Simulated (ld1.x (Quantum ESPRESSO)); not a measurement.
Plane-wave convergence, TM potential for Co

| Item | Value |
| --- | --- |
| Element | Co |
| Generator | ld1.x (Quantum ESPRESSO) 7.5 |
| Type | norm-conserving Troullier–Martins (Kleinman–Bylander form) |
| Functional | PBE |
| Relativity | scalar-relativistic |
| Frozen core | [Ne] |
| Valence charge | 17 |
| Reference configuration | 3s2 3p6 3d7 4s1.5 4p0 (charge +0.5) |
| Partial waves | 3s (bound): rc 0.80 bohr; 3p (bound): rc 0.70 bohr; 3d (bound): rc 1.45 bohr |
| Local potential | the d channel |
| Core correction | none |

Occupied shells without a wave of their own: 4s. They enter only through the test configuration that unscreens the potential.

The pseudo-atom Hamiltonian at the reference potential is diagonalised in spherical Bessel functions j_l(qr) that vanish at 20 bohr, with q² up to the cutoff. All-electron valence levels (Ry): 3s -7.8360, 4s -0.6607, 3p -5.1342, 4p -0.3091, 3d -0.9107.

Question: How do the lowest levels (Ry) of each channel move with the cutoff, and are there ghosts?

Answer:

```tsv
cutoff (Ry)	s #1	s #2	p #1	p #2	d #1	d #2	f #1	Σ f·Δε (mRy)
8	-6.5671	-0.5358	-1.6731	-0.1598	-0.0551	0.0276	0.0345	29446.5
25	-7.3729	-0.6326	-4.3841	-0.2696	-0.0658	0.0181	0.0345	11349.5
50	-7.5945	-0.6341	-5.0910	-0.2935	-0.4233	-0.0325	0.0345	4159.5
100	-7.8069	-0.6358	-5.1226	-0.2963	-0.9038	-0.0400	0.0345	179.1
180	-7.8268	-0.6375	-5.1337	-0.2967	-0.9104	-0.0400	0.0345	23.9
400	-7.8360	-0.6382	-5.1342	-0.2967	-0.9106	-0.0400	0.0345	0.0
```

Result: no extra level below or beside the all-electron valence levels (s, p, d, f tested); 10 mRy is reached at 230 Ry and 1 mRy at over 300 Ry.

The potential misses its own reference levels by up to 0.3 eV. Its largest configuration-test error is +934 meV.

Time and hardware: the calculation behind this took 1.6 s of wall time on one thread (processor not recorded).
